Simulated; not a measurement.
Reactions of CH6ClNSi2 (`N=C(Cl)[SiH2][SiH3]`).

Program: an electronic-structure code. Geometries: PBE0-D4/def2-TZVP. ΔE: electronic, gas phase. CCSD(T)/CBS is the MP2 limit (def2-TZVPP, def2-QZVPP) plus CCSD(T) − MP2 in def2-TZVPP, frozen cores. This one scheme is used for every species, atoms too. For atomizations the MP2-based limit and the directly extrapolated one differ by several kJ/mol either way, and by 10 to 25 for some Ge, Se and Sn compounds, so smaller differences from it don't rank the levels. Functionals use def2-TZVPP. No spin–orbit coupling; open shells (•) take unrestricted orbitals. Spin–orbit coupling would lower the free atoms: a little for C, Cl, Si. Bonds to Br, Ga, Se are less sure, by a few kJ/mol each and by 10 to 20 or more in all where they break to atoms, as the def2 sets lack core-valence functions. Scalar relativity is left out up to krypton. Each species was taken in one conformer, which may not be the lowest.

```tsv
reaction	CCSD(T)/CBS(def2) (eV)
`N=C(Cl)[SiH2][SiH3]` + `FC[C]1=[CH][AlH]1` → `FC[C]1=[C]([SiH3])[AlH]1` + `N=C([SiH3])Cl`	?
`N=C(Cl)[SiH2][SiH3]` + `B[SiH2]CS` → `B[SiH2]CS[SiH3]` + `N=C([SiH3])Cl`	-0.62
`N=C(Cl)[SiH2][SiH3]` + `[OH][GaH][Br]` → `[SiH3][O][GaH][Br]` + `N=C([SiH3])Cl`	-1.07
`N=C(Cl)[SiH2][SiH3]` + H₂Se → `[SiH3][SiH2][SeH]` + `N=CCl`	-0.66
`N=C(Cl)[SiH2][SiH3]` + `[OH][Al]([SH])[SH]` → `[SiH3][O][Al]([SH])[SH]` + `N=C([SiH3])Cl`	-1.19
`N=C(Cl)[SiH2][SiH3]` + CH₄ → `C[SiH2]C(=N)Cl` + SiH₄	?
`N=C(Cl)[SiH2][SiH3]` + H₂ → `N=C([SiH3])Cl` + SiH₄	?
`N=C(Cl)[SiH2][SiH3]` → `C=N[SiH]([SiH3])Cl`	-1.88
`N=C(Cl)[SiH2][SiH3]` + H–F → `N=C(F)Cl` + `[SiH3][SiH3]`	0.59
`N=C(Cl)[SiH2][SiH3]` → C• + Cl• + 6 H• + N• + 2 Si•	36.61
```

(1) Fill in the missing values. (Best estimate.)

Largest T1 diagnostic: 0.014, for `N=C(Cl)[SiH2][SiH3]`.

## Answers

(1) The program gave: `N=C(Cl)[SiH2][SiH3]` + `FC[C]1=[CH][AlH]1` → `FC[C]1=[C]([SiH3])[AlH]1` + `N=C([SiH3])Cl`: -0.28 eV; `N=C(Cl)[SiH2][SiH3]` + CH₄ → `C[SiH2]C(=N)Cl` + SiH₄: -0.07 eV; `N=C(Cl)[SiH2][SiH3]` + H₂ → `N=C([SiH3])Cl` + SiH₄: -0.26 eV.

Wall-clock times of runs on species here (2 to 14 atoms): PBE0-D4/def2-TZVPP single point (21 runs), 0.05 to 8.6 s each; MP2/def2-QZVPP single point (15 runs), 6.5 to 51 s each; PBE0-D4/def2-TZVP relaxation (21 runs), 0.15 s to 2.7 min each; PBE0-D4/def2-TZVP vibrational analysis (19 runs), 0.15 s to 4.7 min each. They ran on 2 to 4 threads of various AMD EPYC, Arm Neoverse and Intel Xeon processors (where recorded). Some hosts were shared, so the times are rough. The program was a development build.
